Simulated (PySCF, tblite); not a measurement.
Isomers of C4H13NSSi, one GFN2-xTB conformer each. Single-point energies are computed at PBE0/pcSseg-1 (PySCF, gas phase, no added dispersion term), electronic only.

| SMILES | GFN2-xTB relative energy (kcal/mol) |
| --- | --- |
| CC[C@@H](C)N[SiH2]S | 0.0 |
| CS[SiH2]NC(C)C | 6.2 |
| CC(C)(CN)[SiH2]S | 31.7 |

Conformers: `[CH3:1][CH2:2][C@@H:3]([CH3:4])[NH:5][SiH2:6][SH:7]` with C1–C2–C3–C4 174°, C2–C3–N5–Si6 145°, C3–N5–Si6–S7 -177°, N5–Si6–S7–H 57°; `[CH3:1][S:2][SiH2:3][NH:4][CH:5]([CH3:6])[CH3:7]` with C1–S2–Si3–N4 64°, S2–Si3–N4–C5 -179°, Si3–N4–C5–C6 151°; `[CH3:1][C:2]([CH3:3])([CH2:4][NH2:5])[SiH2:6][SH:7]` with C1–C2–C4–N5 -173°, C2–C4–N5–H -62° and 178°, C1–C2–Si6–S7 165°, C2–Si6–S7–H -173°.

Problem. What does PBE0/pcSseg-1 give for the same structures?

Solution. 
```json
{"SMILES": "CC[C@@H](C)N[SiH2]S", "PBE0/pcSseg-1 E (Eh)": "-902.15975", "PBE0/pcSseg-1 (kcal/mol)": "0.0", "GFN2-xTB (kcal/mol)": "0.0", "point group": "C1"}
{"SMILES": "CS[SiH2]NC(C)C", "PBE0/pcSseg-1 E (Eh)": "-902.15398", "PBE0/pcSseg-1 (kcal/mol)": "3.6", "GFN2-xTB (kcal/mol)": "6.2", "point group": "C1"}
{"SMILES": "CC(C)(CN)[SiH2]S", "PBE0/pcSseg-1 E (Eh)": "-902.13186", "PBE0/pcSseg-1 (kcal/mol)": "17.5", "GFN2-xTB (kcal/mol)": "31.7", "point group": "C1"}
```

Both levels put the same isomer lowest; measured from each level's own lowest isomer, the values differ by up to 14.2 kcal/mol (CC(C)(CN)[SiH2]S: 31.7 against 17.5). As drawn, the highest has an Si–C bond, which the lowest lacks.

Problem. Which frontier levels, dipoles and rotational constants go with these structures?

Solution. 
```tsv
SMILES	HOMO (eV, PBE0/pcSseg-1)	LUMO (eV)	dipole (D)	A, B, C (MHz)
CC[C@@H](C)N[SiH2]S	-6.99	0.43	2.54	2796, 835.7, 710.4
CS[SiH2]NC(C)C	-6.73	0.58	2.42	3433, 817.8, 718.4
CC(C)(CN)[SiH2]S	-6.79	0.50	2.11	2243, 1273, 1042
```

Problem. What happens when harmonic zero-point energies from GFN2-xTB frequencies are added?

Solution. 
```json
{"SMILES": "CC[C@@H](C)N[SiH2]S", "ZPE (kcal/mol)": "102.1", "electronic (kcal/mol)": "0.0", "with ZPE (kcal/mol)": "0.0"}
{"SMILES": "CS[SiH2]NC(C)C", "ZPE (kcal/mol)": "103.1", "electronic (kcal/mol)": "3.6", "with ZPE (kcal/mol)": "4.6"}
{"SMILES": "CC(C)(CN)[SiH2]S", "ZPE (kcal/mol)": "101.8", "electronic (kcal/mol)": "17.5", "with ZPE (kcal/mol)": "17.2"}
```

The zero-point energies span 1.3 kcal/mol. The order is unchanged.

Wall time of the runs with 20 atoms in the input: PBE0/pcSseg-1 NMR shielding in PySCF (3 runs), 34 to 64 s each. They ran on one thread of Arm Neoverse N1 or Arm Neoverse V1. The hosts were shared with other jobs, which can slow a run.
